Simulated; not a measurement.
Input (CCSD(T)/aug-cc-pVDZ):

Input:
```yaml
crystal:
  periodic: [false, false, false]
  atoms:
    - {symbol: C, position_ang: [-0.47162423, 0.09897286, 0.04953549]}
    - {symbol: N, position_ang: [0.72987879, -0.15316896, -0.07666040]}
    - {symbol: H, position_ang: [-1.32838249, -0.67059574, 0.14103533]}
    - {symbol: H, position_ang: [-0.95102367, 1.14894128, 0.09837455]}
basis:
  gaussian:
    orbitals: aug-cc-pVDZ
total_charge: -1
magnetization: {spin_polarized: false}
correlation: {method: ccsd_t, electrons: outside_noble_gas}
output: {forces: true}
```

Output:

```
WARN dft: RAYON_NUM_THREADS=1 ignored (pool sized by the plan → 1); use --threads N
Functional definition: HF
integrals: 0.04 GiB planned
636 factors; integrals over basis functions are off by at most 9.4e-4 eV
mean field: 0.11 GiB planned
mean field evaluation 1: about -2540.3062 eV, gradient 1.9e1 eV
mean field evaluation 2: about -2540.3076 eV, gradient 1.9e1 eV
mean field evaluation 4: about -2541.5570 eV, gradient 3.1e0 eV
mean field evaluation 8: about -2541.6119 eV, gradient 1.9e-1 eV
mean field evaluation 16: about -2541.5995 eV, gradient 1.3e0 eV
mean field evaluation 32: about -2535.2110 eV, gradient 5.2e-4 eV
mean field -2541.61232537 eV, -93.4025301907 hartree, gradient 7.5e-7 eV, S^2 0.000000; 0 other end points of the search recorded, 0 dependent functions left out
2 core orbitals not correlated
reference -2541.61232537 eV, -93.4025301907 hartree; 6, 6 occupied and 56, 56 virtual orbitals, 636 factors
densities: 0.17 GiB planned
second order -8.93002084 eV of doubles, -0.00000000 eV of singles
coupled cluster: 0.14 GiB planned
cycle   1  -8.98098453 eV  change   -5.1e-2 eV  update   9.5e-2
cycle   2  -9.26921449 eV  change   -2.9e-1 eV  update   3.2e-2
cycle   3  -9.35997249 eV  change   -9.1e-2 eV  update   2.4e-2
cycle   4  -9.37033357 eV  change   -1.0e-2 eV  update   9.8e-3
cycle   5  -9.36483902 eV  change    5.5e-3 eV  update   7.0e-3
cycle   6  -9.36489288 eV  change   -5.4e-5 eV  update   4.2e-3
cycle   7  -9.36556955 eV  change   -6.8e-4 eV  update   2.6e-3
cycle   8  -9.36529469 eV  change    2.7e-4 eV  update   1.4e-3
cycle   9  -9.36547883 eV  change   -1.8e-4 eV  update   4.8e-4
cycle  10  -9.36571723 eV  change   -2.4e-4 eV  update   1.6e-4
cycle  11  -9.36556829 eV  change    1.5e-4 eV  update   7.5e-5
cycle  12  -9.36559503 eV  change   -2.7e-5 eV  update   3.1e-5
cycle  13  -9.36559775 eV  change   -2.7e-6 eV  update   1.2e-5
cycle  14  -9.36560118 eV  change   -3.4e-6 eV  update   4.9e-6
cycle  15  -9.36560662 eV  change   -5.4e-6 eV  update   1.9e-6
perturbative correction -0.41602236 eV, -0.0152885397 hartree
the calculation of the forces begins
Total energy: -2551.39395435 eV, -93.7619984254 hartree
Atom 0 at    -0.471624     0.098973     0.049535 Å, force    -2.305350     0.483790     0.242135 eV/Å
Atom 1 at     0.729879    -0.153169    -0.076660 Å, force     2.468315    -0.517989    -0.259251 eV/Å
Atom 2 at    -1.328382    -0.670596     0.141035 Å, force    -0.121980    -0.178169     0.013137 eV/Å
Atom 3 at    -0.951024     1.148941     0.098375 Å, force    -0.040986     0.212368     0.003980 eV/Å
Dipole moment:    -0.404463     0.084879     0.042481 e Å
```
